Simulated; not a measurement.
Values are calculated unless marked as measured or tabulated.
Q: Excited configurations of Bh3+: one electron is placed in a higher orbital outside [Rn] 5f14 6d3. The ground configuration is [Rn] 5f14 6d4. Level of theory: Dirac Kohn-Sham, LDA (Slater exchange, Perdew-Wang correlation), spin-unpolarised, spherical densities, finite nucleus; open shells are shared between the two j in proportion to 2j + 1; Fermi nuclear charge, rms radius 5.97 fm (estimated from 0.836 A^(1/3) + 0.57 fm) (a radial shooting solver on a logarithmic mesh with Libxc functionals). Excitation = E - E(ground); binding = E(ion) - E, where the ion is the core of charge +4; n* = 4/sqrt(2 binding) in atomic units, and the quantum defect is n - n*. Eigenvalue and <r> are those of j = l + 1/2.

outer orbital  excitation (eV)  binding (eV)     n*  quantum defect  eigenvalue (eV)  <r> (bohr)
6f                      21.749        15.051  3.803           2.197          -12.370       3.897
7s                      -0.069        36.869  2.430           4.570          -32.457       2.446
7p                      10.316        26.483  2.867           4.133          -21.607       3.247
7f                      27.111         9.689  4.740           2.260           -8.383       7.133

Estimate the row for 7d.

A: excitation (eV) 20.261; binding (eV) 16.538; n* 3.628; quantum defect 3.372; eigenvalue (eV) -14.190; <r> (bohr) 4.461. The Delta-SCF ionisation energy is 36.800 eV (NIST Atomic Spectra Database: 37.3 eV, semi-empirical). Self-interaction in the functional shifts the binding energies and quantum defects, so they are the method's values and not measured ones. Spin polarisation and multiplet splitting are left out, so open shells lie too high by an amount that depends on their filling. Sharing an open shell by 2j + 1 raises it above the true ground level by a part of the spin-orbit splitting, which enters the differences from NIST. A negative excitation energy means that this level of theory puts the configuration below the NIST ground configuration.

Beside tabulated values, note that spin-unpolarised runs miss the spin-polarisation part of the exchange energy of open shells.

Run times: 7 timed runs behind this took 0.27 to 0.32 s of wall time each (median 0.29 s), on one thread (processor not recorded).
